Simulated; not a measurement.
I3+, configuration [Kr] 4d10 5s2 5p2. Method: Dirac Kohn-Sham, BLYP, spin-unpolarised, spherical densities, point nucleus; open shells are shared between the two j in proportion to 2j + 1; computed with a radial shooting solver on a logarithmic mesh with Libxc functionals.

Unscreened Slater integrals over Kohn-Sham orbitals (eV). Large and small components are both included.

\begin{tabular}{lr}
integral & value \\ \hline
F0(5p3/2,5p3/2) & 11.435 \\
F2(5p3/2,5p3/2) & 6.2175 \\
F0(5p3/2,5p1/2) & 11.625 \\
G2(5p3/2,5p1/2) & 6.2927 \\
F0(5p3/2,5s1/2) & 12.261 \\
G1(5p3/2,5s1/2) & 8.1297 \\
F0(5p3/2,4d5/2) & 14.215 \\
F2(5p3/2,4d5/2) & 4.0904 \\
G1(5p3/2,4d5/2) & 1.2845 \\
G3(5p3/2,4d5/2) & 1.2073 \\
F0(5p1/2,5p1/2) & 11.829 \\
F0(5p1/2,5s1/2) & 12.513 \\
G1(5p1/2,5s1/2) & 8.5226 \\
F0(5p1/2,4d5/2) & 14.647 \\
G3(5p1/2,4d5/2) & 1.3454 \\
F0(5s1/2,5s1/2) & 13.373 \\
F0(5s1/2,4d5/2) & 16.249 \\
G2(5s1/2,4d5/2) & 2.0888 \\
F0(4d5/2,4d5/2) & 26.669 \\
F2(4d5/2,4d5/2) & 13.502 \\
F4(4d5/2,4d5/2) & 8.9610 \\
\end{tabular}

Cost: the calculation behind this took 0.15 s on one thread (processor not recorded).
